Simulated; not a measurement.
Values are calculated unless marked as measured or tabulated.
Species: Dy+. Configuration: [Xe] 4f10 6s1 (the NIST ground configuration). Code: a radial shooting solver on a logarithmic mesh with Libxc functionals. Model: Dirac Kohn-Sham, PBE, spin-unpolarised, spherical densities, point nucleus; open shells fill j = l - 1/2 first.

Radial electron density D(r) = 4 pi r^2 rho(r):

```
   r/bohr * D(r) (the largest magnitude, 117, reaches the edge; | marks zero)
 0.001211 |  *
 0.001409 |   *
 0.001641 |    *
  0.00191 |     *
 0.002224 |       *
 0.002589 |         *
 0.003038 |           *
 0.003537 |              *
 0.004117 |                 *
 0.004793 |                    *
  0.00558 |                        *
 0.006496 |                            *
 0.007623 |                                *
 0.008874 |                                   *
  0.01033 |                                      *
  0.01203 |                                         *
    0.014 |                                          *
   0.0163 |                                         *
  0.01913 |                                        *
  0.02227 |                                      *
  0.02592 |                                     *
  0.03018 |                                     *
  0.03513 |                                       *
  0.04123 |                                           *
    0.048 |                                                *
  0.05588 |                                                    *
  0.06505 |                                                      *
  0.07573 |                                                    *
  0.08816 |                                               *
   0.1035 |                                          *
   0.1204 |                                         *
   0.1402 |                                           *
   0.1632 |                                               *
     0.19 |                                                *
   0.2212 |                                           *
   0.2596 |                                *
   0.3022 |                        *
   0.3518 |                    *
   0.4096 |                      *
   0.4768 |                         *
   0.5596 |                       *
   0.6514 |                   *
   0.7584 |             *
   0.8829 |         *
    1.028 |      *
    1.197 |     *
    1.404 |    *
    1.635 |  *
    1.903 | *
    2.215 |*
    2.579 |*
    3.002 *
    3.523 *
    4.102 *
    4.775 *
    5.559 *
    6.472 *
    7.534 *
    8.841 *
    10.29 *
```

D(r) has 4 maxima, at r = 0.0147, 0.0651, 0.181, 0.496 bohr, and minima at 0.0283, 0.119, 0.355 bohr, inside which lie 2.01, 11.14, 29.52 electrons.

The calculation behind this took 0.21 s of wall time on one thread (processor not recorded).
